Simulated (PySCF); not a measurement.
**Vertical excitation energies**

Species: CH3Cl3Ge.
SMILES with atom numbers: `[Cl:1][C:2]([Cl:3])([Cl:4])[GeH3:5]` (hydrogens: H6, H7, H8 on Ge5)

Computed, not measured: TDDFT CAM-B3LYP/def2-SVPD, vertical, gas phase, core orbitals frozen in the response (PySCF 2.14.0, density-fitted response routines). Isolated species at its PBE0-D3(BJ)/def2-SVP geometry, gas phase. Relativistic effects, spin–orbit coupling among them, are left out although an element past zinc is present.

```tsv
state	E (eV)	E (kJ/mol)	λ (nm)	f	symmetry	main configurations (H = HOMO, L = LUMO)
S1	6.18	596	200.6	0.016	A1	H→L (88%)
S2	6.49	626	191.0	0.0000	–	H-1→L (85%)
S3	6.76	653	183.3	0.0000	–	H-3/H-2→L (≥48%), H→L+2 (27%)
S4	6.76	653	183.3	0.0001	–	H-3/H-2→L (≥48%), H→L+3 (27%)
S5	7.35	709	168.7	0.034	E	H-1→L+2 (23%), H-5→L (15%), H-1→L+3 (12%)
S6	7.35	709	168.7	0.034	E	H-1→L+3 (23%), H-4→L (15%), H-1→L+2 (12%)
S7	7.51	725	165.1	0.025	E	H→L+2 (41%), H-3/H-2→L (≥25%), H-1→L+3 (16%)
S8	7.51	725	165.1	0.025	E	H→L+3 (42%), H-3/H-2→L (≥25%), H-1→L+2 (15%)
S9	7.81	754	158.8	0.0003	–	H→L+4 (34%), H→L+1 (22%), H-3/H-2→L+2 (≥18%)
S10	8.01	773	154.7	0.017	A1	H→L+1 (44%), H-3/H-2→L+2 (≥19%), H-3/H-2→L+3 (≥19%)
```

Triplets, Tamm–Dancoff:

```json
{"state": "T1", "E (eV)": "5.61", "λ (nm)": "221.2", "main configurations (H = HOMO, L = LUMO)": "H→L (84%)"}
{"state": "T2", "E (eV)": "5.88", "λ (nm)": "210.9", "main configurations (H = HOMO, L = LUMO)": "H-1→L (75%)"}
{"state": "T3", "E (eV)": "6.05", "λ (nm)": "204.9", "main configurations (H = HOMO, L = LUMO)": "H-3/H-2→L (≥40%), H→L+2 (23%)"}
{"state": "T4", "E (eV)": "6.05", "λ (nm)": "204.8", "main configurations (H = HOMO, L = LUMO)": "H-3/H-2→L (≥40%), H→L+3 (23%)"}
```

The lowest singlet comes at 201 nm (596 kJ/mol) in the ultraviolet; it is weak; its leading configuration is HOMO→LUMO (88%). The most intense listed level is S5/S6 at 7.35 eV (169 nm, f = 0.068 summed), 1.17 eV above S1. S3/S4, S5/S6 and S7/S8 lie within about 0.01 eV of each other in each set; the point group C3v has degenerate representations, and within a degenerate level the listed configurations can mix freely. Löwdin shares by element: HOMO chlorine 61%, carbon 22% (atoms not listed hold the other 17%); LUMO chlorine 64%, carbon 19% (atoms not listed hold the other 17%). Weighted by f, the mean energy of these states is 7.35 eV. The listed states span 1.83 eV, and the widest gap between neighbours is 0.58 eV (S4 to S5). The oscillator strengths of these states sum to 0.152; summed over the whole spectrum of an exact calculation they would give the number of electrons, 92 (Thomas–Reiche–Kuhn). All these states lie below the vertical ionisation energy of 10.58 eV (ΔSCF). Symmetry labels in C3v follow from the direction of the transition dipole and are given only for states with f of 0.002 or more. Orbitals of the list HOMO-3 to LUMO+2 that lie within 0.01 eV of each other are written together with a slash and their weights summed (≥ marks a lower bound); for degenerate orbitals outside that list single weights are arbitrary. Only the lowest 10 singlets were computed, as vertical energies without vibronic structure.

Timing: the TDDFT CAM-B3LYP/def2-SVPD run behind this (8 atoms in its input) needed 95 s of wall time on one thread (processor not recorded).
